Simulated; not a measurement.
Results at the PBE0-D4/def2-TZVP geometry: LUMO energy (PBE/def2-TZVPP) 0.01 eV; size of the dipole moment (B3LYP/def2-TZVPP) 2.56 D; HOMO energy (PBE0/def2-TZVPP) -8.80 eV.

Each molecule was computed in one conformer, which needn't be the lowest.

(1) Which molecule gave them?
A. `O[SiH2]O`
B. `C=CC[SiH](OC)OC`
C. `CO[SiH](F)N=C=O`
D. `CC(C)O[SiH](F)F`

Answers

(1) D. The others give `O[SiH2]O`: -0.37, 1.03, -8.89; `CO[SiH](F)N=C=O`: -0.62, 1.77, -8.95; `C=CC[SiH](OC)OC`: -0.81, 1.17, -7.06.

B3LYP here is the variant with VWN-RPA as its local correlation; programs differ in this.

Wall times of runs on species here: PBE0-D4/def2-TZVP relaxation (4 runs), 6 to 76 s each. They ran on 2 to 4 threads of AMD EPYC 7R13 or Arm Neoverse V1 (where recorded), plus one NVIDIA H100 GPU for 3 of the runs. Some shared hosts and GPUs; development build.
